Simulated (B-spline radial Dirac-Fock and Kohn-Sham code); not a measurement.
## Binding energies of Bk³⁷⁺ at several levels of theory

System: berkelium as Bk³⁷⁺, [Kr] 4d10 4f14.

The density-functional columns are spherical, spin-unpolarised Dirac-Kohn-Sham results without Breit or QED terms: −ε is minus the orbital energy of the initial state and ΔSCF the difference of two total energies. The reference in the last column comes from Dirac-Fock (average of configuration) total-energy differences with a finite nucleus, the Breit interaction including its frequency dependence, and self-energy and vacuum-polarisation corrections. All numbers are from a radial finite-basis atomic code, in eV; a selection of levels is shown. For the 1s level of heavy atoms much of the gap between ΔSCF and the reference is the Breit and QED part, -887.3 eV here; for other levels the error of the functional can be larger.

```
level    LDA −ε  LDA ΔSCF  Dirac-Fock
    K  132868.3  133731.4    132839.9
   L1   26327.4   26510.5     26528.9
   L2   25521.2   25757.6     25638.7
   L3   20524.1   20705.3     20696.6
   M1    7641.9    7709.2      7778.1
   M2    7266.2    7338.3      7375.3
   M3    6093.7    6156.5      6206.2
   M4    5496.2    5569.3      5584.3
   M5    5264.8    5334.9      5356.7
   N1    2845.2    2881.7      2924.8
   N2    2671.0    2707.8      2739.6
   N3    2347.3    2381.0      2415.0
   N4    2069.4    2103.7      2122.8
   N5    2009.6    2043.1      2063.1
   N6    1645.4    1680.8      1680.2
   N7    1628.5    1663.5      1664.1
```

For the outermost level NIST gives 1550 ± 80 eV (theoretical); the differences from it are LDA −ε +78.46, LDA ΔSCF +113.48, Dirac-Fock +114.08 eV.

Values without a named source are computed, but for edge energies of neutral atoms, which are taken from tables.
